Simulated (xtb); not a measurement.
xtb was given this input:
```
$ xtb mol.xyz --gfn 0 --uhf 1 --alpb dmf --json

# file mol.xyz
7

C     -0.60350757    -0.82796458    -0.48881943
N      0.68981498    -0.87913391    -0.50636726
C      1.03177486     0.24989577     0.15562002
N      0.00120577     0.96304564     0.56190122
N     -1.06411527     0.25387661     0.13799864
H      2.04740336     0.53679080     0.33267363
H     -2.00534541     0.56710358     0.31179463
```

Question: What does this run give for the partial charges in atom order, total energy?

Answer: 
```json
{
 "partial_charges_in_atom_order": "C1 0.58, N2 -0.73, C3 0.73, N4 -0.46, N5 -0.58, H6 0.02, H7 0.45",
 "total_energy": "-14.0608 Eh"
}
```
